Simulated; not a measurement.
`[SiH3][CH2][SnH2][Cl]` and `B[CH2][SnH2][Cl]` differ in one atom or group.

PBE0-D4/def2-TZVP geometries, multiplicity 1. Each molecule was computed in one conformer, which needn't be the lowest.

Elements past krypton have def2 core potentials.

```
                                          property  `[SiH3][CH2][SnH2][Cl]`
size of the dipole moment (ωB97M-V/def2-TZVPP) / D                     2.91
             HOMO–LUMO gap (B3LYP/def2-TZVPP) / eV                     7.20
                LUMO energy (PBE0/def2-TZVPP) / eV                    -0.60
    size of the dipole moment (PBE/def2-TZVPP) / D                     2.79
             LUMO energy (ωB97M-V/def2-TZVPP) / eV                     1.01
              HOMO–LUMO gap (PBE0/def2-TZVPP) / eV                     7.70
```

**Question.** What does the change do to each property? (Estimate.)

**Answer.** The program gave:
| property | `B[CH2][SnH2][Cl]` | shift |
| --- | --- | --- |
| size of the dipole moment (ωB97M-V/def2-TZVPP) / D | 2.33 | -0.58 |
| HOMO–LUMO gap (B3LYP/def2-TZVPP) / eV | 6.45 | -0.75 |
| LUMO energy (PBE0/def2-TZVPP) / eV | -1.52 | -0.92 |
| size of the dipole moment (PBE/def2-TZVPP) / D | 2.21 | -0.58 |
| LUMO energy (ωB97M-V/def2-TZVPP) / eV | 0.35 | -0.66 |
| HOMO–LUMO gap (PBE0/def2-TZVPP) / eV | 6.94 | -0.76 |

With PBE0 the HOMO falls by 0.15 eV and the LUMO falls by 0.92 eV, so the gap narrows by about 0.77 eV. PBE moves the HOMO by -0.19 eV and ωB97M-V by -0.15 eV. Dipoles are sizes alone; their direction can turn.

B3LYP here is the variant with VWN-RPA as its local correlation; programs differ in this.

Positive LUMOs are unbound, so they and the gaps depend on the basis.

Wall times of runs on species here (10 to 11 atoms): PBE0-D4/def2-TZVPP single point (2 runs), 3.1 to 4.2 s each; wB97M-V/def2-TZVPP single point (2 runs), 12 to 16 s each; PBE0-D4/def2-TZVP relaxation (2 runs), 31 to 45 s each. They ran on 4 threads of Arm Neoverse V1. The hosts were shared with other jobs. The program was a development build.
